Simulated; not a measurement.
Predict a relaxed structure of cis-V(NCMe)2Br4 (C₄H₆Br₄N₂V), charge 0, doublet, at PBE-D4/def2-SVP.


```csv
atom,x (Å),y (Å),z (Å)
Br1,-3.417,1.748,-0.709
Br2,-2.202,-0.391,-3.197
Br3,-2.272,-1.545,0.222
Br4,0.008,2.094,-1.793
C5,1.137,-1.543,-1.499
C6,2.257,-2.413,-1.803
C7,-0.530,1.397,1.923
C8,-0.193,1.913,3.236
N9,0.227,-0.849,-1.278
N10,-0.820,0.994,0.868
V11,-1.517,0.367,-1.053
H12,2.104,-2.885,-2.794
H13,2.344,-3.211,-1.039
H14,3.201,-1.832,-1.828
H15,-0.985,2.610,3.577
H16,0.770,2.460,3.200
H17,-0.111,1.084,3.967
```
The metal has 6 neighbours: Br 2.37 Å, Br 2.37 Å, Br 2.42 Å, Br 2.42 Å, N 2.14 Å, N 2.14 Å. This is one stationary point.

The PBE-D4/def2-SVP relaxation behind this (17 atoms in its input) took 86 s of wall time on one NVIDIA H100 GPU, with 2 threads of AMD EPYC 7R13. The host and GPU were shared, so the time is rough. The program was a development build.
